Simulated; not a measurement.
The structure below was handed to an optimiser as a first guess. Cl2Cu2, start arrangement: centred triangle, atoms in the order Cu-Cl-Cu-Cl.

```xyz
4

Cu     0.0000     0.0000     0.0000
Cl     2.5368     0.0000     0.0000
Cu    -1.2684     2.1969     0.0000
Cl    -1.2684    -2.1969     0.0000
```
Charge 0, spin multiplicity 1.

Level of theory: PBE0-D3(BJ)/def2-TZVP, restricted.

After 11 energy evaluations the energy has fallen by 95.5 kcal/mol and the atoms rearrange to a network that is planar, 4 bonds (2 Cl with 2 neighbours, 2 Cu with 2 neighbours). Against the start: No longer counted as bonds: Cu1–Cu3 (2.54 → 2.42 Å). Newly counted as bonds: Cl2–Cu3 (4.39 → 2.26 Å), Cu3–Cl4 (4.39 → 2.26 Å). The end point (D2h): minimum.

Final geometry:
```xyz
4

Cu     0.6028    -1.0472     0.0000
Cl     1.6548     0.9523     0.0000
Cu    -0.6029     1.0472     0.0000
Cl    -1.6548    -0.9523     0.0000
```

Bonds are judged by distance (1.2 times the sum of covalent radii, 1.32 for bridging hydrogen, 1.5 where pieces are held stiffly; atoms across a flat four-ring of two O, N, S or halogen bridges, and doubly bridged s-block atoms, are not joined).
